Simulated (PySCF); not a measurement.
**SMILES c1c(Cl)n(C)c(Br)c1, C₅H₅BrClN**

Molfile (atoms numbered from 1):
```
C5H5BrClN
     RDKit          3D

 13 13  0  0  0  0  0  0  0  0999 V2000
   -1.6912   -0.4640   -0.0450 C   0  0  0  0  0  0  0  0  0  0  0  0
   -0.2623   -0.2815   -0.0880 N   0  0  0  0  0  0  0  0  0  0  0  0
    0.6727   -1.2865   -0.0597 C   0  0  0  0  0  0  0  0  0  0  0  0
    0.1904   -2.9268   -0.0188 Cl  0  0  0  0  0  0  0  0  0  0  0  0
    1.9386   -0.7479   -0.0720 C   0  0  0  0  0  0  0  0  0  0  0  0
    1.7790    0.6620   -0.1055 C   0  0  0  0  0  0  0  0  0  0  0  0
    0.4250    0.9093   -0.1113 C   0  0  0  0  0  0  0  0  0  0  0  0
   -0.4510    2.5516   -0.1497 Br  0  0  0  0  0  0  0  0  0  0  0  0
   -2.0408   -0.6486    0.9829 H   0  0  0  0  0  0  0  0  0  0  0  0
   -2.1779    0.4405   -0.4286 H   0  0  0  0  0  0  0  0  0  0  0  0
   -1.9714   -1.3197   -0.6724 H   0  0  0  0  0  0  0  0  0  0  0  0
    2.8681   -1.3110   -0.0622 H   0  0  0  0  0  0  0  0  0  0  0  0
    2.5618    1.4159   -0.1272 H   0  0  0  0  0  0  0  0  0  0  0  0
  1  2  1  0
  2  3  1  0
  3  4  1  0
  3  5  2  0
  5  6  1  0
  6  7  2  0
  7  8  1  0
  7  2  1  0
  1  9  1  0
  1 10  1  0
  1 11  1  0
  5 12  1  0
  6 13  1  0
M  END
```

Level of theory: quadratic response B3LYP/def2-SVPD first hyperpolarisability, Taylor convention, gas phase (PySCF). Geometry: PBE0-D3(BJ)/def2-SVP.

The calculation is non-relativistic, which matters for the atoms heavier than Zn.

(1) Give the tensor of the static β(0;0,0) in the axes of these coordinates.

## Answers

(1) In au, Taylor convention; rows are the first index (the induced dipole):
```csv
,xx,yy,zz,xy,xz,yz
x,+12.2,+20.7,+20.0,-19.5,-7.2,-1.4
y,-19.5,-82.5,-29.2,+20.7,-1.4,+4.8
z,-7.2,+4.8,-7.9,-1.4,+20.0,-29.2
```
Norm of βᵢ = ⅓ Σⱼ (βᵢⱼⱼ + βⱼᵢⱼ + βⱼⱼᵢ): 141.8 au, hyper-Rayleigh value 53.0 au.

Cost: the PySCF run behind this (13 atoms in its input) took 44 s on one thread of Arm Neoverse V1, with a peak memory of 0.96 GiB. The host was shared, so the time is rough.
